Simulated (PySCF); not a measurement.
An unknown shows these calculated signals:

$^{1}$H NMR (400 MHz, computed): δ 7.53 (dd, J = 10.1, 4.5 Hz, 2H), 7.09 (dd, J = 10.1, 8.4 Hz, 2H).

$^{13}$C{$^{1}$H} NMR (computed): δ 169.2 (C, d, J = 316.2 Hz), 139.5 (CH, d, J = 5.0 Hz), 136.1 (C), 121.9 (CH, d, J = 20.3 Hz).

PySCF 2.14.0 with density-fitted response routines calculation with coordinates at the PBE0-D3(BJ)/def2-SVP level, J: B3LYP/pcJ-1 (pcSseg-1 on Br) (spin–dipole term only in couplings to heteroatoms) and NMR shieldings at PBE0/pcSseg-1/GIAO; no relativistic terms, single conformer, gas phase, equivalent nuclei averaged.

δ = σ(ref) − σ, references computed at the same level: TMS for $^{1}$H and $^{13}$C.

Problem. Which of these does the molecule contain: a carboxylic acid, an aldehyde, a benzene ring, a heteroaromatic ring?

Solution. 
- A carboxylic acid: no.
- An aldehyde: no.
- A benzene ring: yes.
- A heteroaromatic ring: no.

The data belong to SMILES Fc1ccc(Br)cc1, C$_{6}$H$_{4}$BrF; they needn't prove each group on their own.

Carbon signals by region: 1 in the far downfield region (above 160 ppm), 3 in the sp2 and nitrile region (100–160 ppm). Above 160 ppm: 169.2, aromatic carbon bearing fluorine.

The calculation has no spin–orbit term, so carbons bonded to Br come out too deshielded (the heavy-atom effect is absent). C–F couplings over four or more bonds (about 3 Hz to the para carbon of a fluoroarene) are left out. Common functionals overestimate the size of one-bond C–F couplings by tens of Hz; these are unscaled. Splittings below 1 Hz are ignored in the labels, and close J values are merged. Couplings among chemically equivalent protons are left out too, so labels in AA′BB′ or AA′XX′ sets are apparent multiplicities. Unscaled 3J(H,H) at this level run about 9 % above measured values. Shifts are as computed. Against solution values, carbons near 30 ppm lie about +2 ppm off and those near 130 ppm about +4 ppm; carbons on Br a further +13 ppm. Of 246 compounds with measured shifts, 49 miss one by over three times the rms of a fit or turn the order of signals round; such compounds aren't used in these exercises.

Run times: of two timed runs behind this (inputs of 12 atoms), the shorter took 18 s of wall time and the longer 38 s, on one thread (processor not recorded). Of these: PBE0/pcSseg-1 NMR shielding, 18 s.
